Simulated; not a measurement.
All-electron atom: Th12+ in [Xe] 4f14 5d10.

Calculated with a radial shooting solver on a logarithmic mesh with Libxc functionals: scalar-relativistic Kohn-Sham, LDA (Slater exchange, VWN5 correlation), spin-polarised, spherical densities, finite nucleus; Fermi nuclear charge, rms radius 5.7848 fm.

Energy parts (hartree):
part                       energy
total                 -26384.1463
kinetic                30714.0073
electron-nucleus      -66021.5935
Hartree                 9357.6801
exchange-correlation    -434.2403

Orbitals (lengths in bohr, moments of r in powers of bohr; <r^-3> diverges for s and p1/2; r(90%) holds 90 % of the orbital's charge):
orbital  occ.  eigenvalue (hartree)      <r>  <r^-3>       <r^4>  r(90%)
1s          2             -4042.544  0.01411       -   2.206e-07  0.0261
2s          2             -754.9471  0.05927       -  0.00003054  0.0925
2p          6             -633.5632  0.05488   43250  0.00002716  0.0897
3s          2             -193.9380   0.1529       -    0.001080   0.224
3p          6             -160.0263   0.1565   10400    0.001265   0.234
3d         10             -129.4431   0.1422    1179   0.0009742   0.220
4s          2             -53.40587   0.3319       -     0.02211   0.475
4p          6             -42.30205   0.3565    2705     0.03038   0.515
4d         10             -30.74768   0.3704   278.3     0.03847   0.548
4f         14             -18.37149   0.3693   61.45     0.04609   0.574
5s          2             -16.52527   0.6929       -      0.4014   0.977
5p          6             -13.08360   0.7753   639.6      0.6404    1.10
5d         10              -9.33046   0.8966   55.17       1.197    1.29

The highest occupied level is 5d at -253.89 eV. For comparison, the ionisation energy in NIST's Atomic Spectra Database is 262 eV (theoretical). In exact Kohn-Sham theory the highest level is minus the ionisation energy, but local and semilocal functionals leave it too shallow, through self-interaction and a potential that decays too fast; potentials with the right tail come closer.

Beside tabulated values, note that scalar-relativistic runs lack spin-orbit coupling.

Run time: the calculation behind this took 0.28 s of wall time on one thread (processor not recorded).
